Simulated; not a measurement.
Reactions of `O[SiH]([SiH3])N[SiH3]`.

Calculated with an electronic-structure code (gas phase, PBE0-D4/def2-TZVP geometries, no zero-point term in ΔE). CCSD(T)/CBS is the MP2 limit (def2-TZVPP, def2-QZVPP) plus CCSD(T) − MP2 in def2-TZVPP, frozen cores. This one scheme is used for every species, atoms too. DFT in def2-TZVPP. Open shells (•) are unrestricted, without spin–orbit coupling. Spin–orbit coupling would lower the free atoms: a little for O, Si. Elements past krypton have def2 core potentials. Bonds to Ge, Se, Te are less sure, by a few kJ/mol each and by 10 to 20 or more in all where they break to atoms, as the def2 sets lack core-valence functions. Scalar relativity is left out up to krypton. Each species was taken in one conformer, which may not be the lowest.

```json
{"reaction": "`O[SiH]([SiH3])N[SiH3]` + H₂Se → `O[SiH]([SiH3])[SeH]` + `N[SiH3]`", "B2PLYP (kJ/mol)": "0", "ωB97M-V (kJ/mol)": "4", "ωB97X-V (kJ/mol)": "4", "CCSD/CBS(def2) (kJ/mol)": "1"}
{"reaction": "`O[SiH]([SiH3])N[SiH3]` → `N[SiH](O)[SiH2][SiH3]`", "B2PLYP (kJ/mol)": "45", "ωB97M-V (kJ/mol)": "47", "ωB97X-V (kJ/mol)": "42", "CCSD/CBS(def2) (kJ/mol)": "45"}
{"reaction": "`O[SiH]([SiH3])N[SiH3]` + H₂Te → `O[SiH]([SiH3])[TeH]` + `N[SiH3]`", "B2PLYP (kJ/mol)": "3", "ωB97M-V (kJ/mol)": "8", "ωB97X-V (kJ/mol)": "7", "CCSD/CBS(def2) (kJ/mol)": "2"}
{"reaction": "`O[SiH]([SiH3])N[SiH3]` + `CS[Si]O` → `CS[Si]O[SiH3]` + `O[SiH2]N[SiH3]`", "B2PLYP (kJ/mol)": "-107", "ωB97M-V (kJ/mol)": "-100", "ωB97X-V (kJ/mol)": "-96", "CCSD/CBS(def2) (kJ/mol)": "-104"}
{"reaction": "`O[SiH]([SiH3])N[SiH3]` + HCl → `O[SiH]([SiH3])Cl` + `N[SiH3]`", "B2PLYP (kJ/mol)": "-40", "ωB97M-V (kJ/mol)": "-36", "ωB97X-V (kJ/mol)": "-37", "CCSD/CBS(def2) (kJ/mol)": "-36"}
{"reaction": "`O[SiH]([SiH3])N[SiH3]` → `[NH][SiH3]`• + `O[SiH][SiH3]`•", "B2PLYP (kJ/mol)": "465", "ωB97M-V (kJ/mol)": "488", "ωB97X-V (kJ/mol)": "483", "CCSD/CBS(def2) (kJ/mol)": "483"}
{"reaction": "`O[SiH]([SiH3])N[SiH3]` + `[GeH3][SeH]` → `[SiH3][Se][GeH3]` + `O[SiH2]N[SiH3]`", "B2PLYP (kJ/mol)": "-76", "ωB97M-V (kJ/mol)": "-74", "ωB97X-V (kJ/mol)": "-69", "CCSD/CBS(def2) (kJ/mol)": "-78"}
{"reaction": "`O[SiH]([SiH3])N[SiH3]` + `C1=C[SiH2]O1` → `[SiH3]C1=C[SiH2]O1` + `O[SiH2]N[SiH3]`", "B2PLYP (kJ/mol)": "-13", "ωB97M-V (kJ/mol)": "-10", "ωB97X-V (kJ/mol)": "-5", "CCSD/CBS(def2) (kJ/mol)": "-11"}
{"reaction": "`O[SiH]([SiH3])N[SiH3]` → 9 H• + N• + O• + 3 Si•", "B2PLYP (kJ/mol)": "4510", "ωB97M-V (kJ/mol)": "4586", "ωB97X-V (kJ/mol)": "4613", "CCSD/CBS(def2) (kJ/mol)": "4539"}
{"reaction": "`O[SiH]([SiH3])N[SiH3]` + `[OH][Al]([OH])[Cl]` → `[OH][Al]([Cl])[O][SiH3]` + `O[SiH2]N[SiH3]`", "B2PLYP (kJ/mol)": "-123", "ωB97M-V (kJ/mol)": "-116", "ωB97X-V (kJ/mol)": "-112", "CCSD/CBS(def2) (kJ/mol)": "-121"}
```

Question: Give the CCSD(T)/CBS values in the same order. (Best estimate.)

Answer: the program gave: 1, 44, 1, -100, -34, 492, -77, -10, 4591, -115 kJ/mol.

Largest T1 diagnostic: 0.016, for `O[SiH][SiH3]`•.

Wall-clock times of runs on species here (2 to 14 atoms): PBE0-D4/def2-TZVPP single point (20 runs), 0.2 to 6 s each on 2 to 4 threads, plus one NVIDIA H100 GPU for 2 of the runs; wB97X-V/def2-TZVPP single point (20 runs), 0.6 to 14 s each on 2 to 4 threads, plus one NVIDIA H100 GPU for 2 of the runs; wB97M-V/def2-TZVPP single point (20 runs), 0.8 to 20 s each on 2 to 4 threads, plus one NVIDIA H100 GPU for 2 of the runs; MP2/def2-QZVPP single point (14 runs), 7 to 32 s each on 2 to 4 threads, plus one NVIDIA H100 GPU for 2 of the runs; PBE0-D4/def2-TZVP relaxation (20 runs), 0.65 to 66 s each on 2 to 4 threads, plus one NVIDIA H100 GPU for 2 of the runs; PBE0-D4/def2-TZVP vibrational analysis (15 runs), 1.5 s to 3.2 min each on 2 to 4 threads. They ran on various AMD EPYC, Arm Neoverse and Intel Xeon processors (where recorded). Some hosts and some GPUs were shared, and the program was a development build.
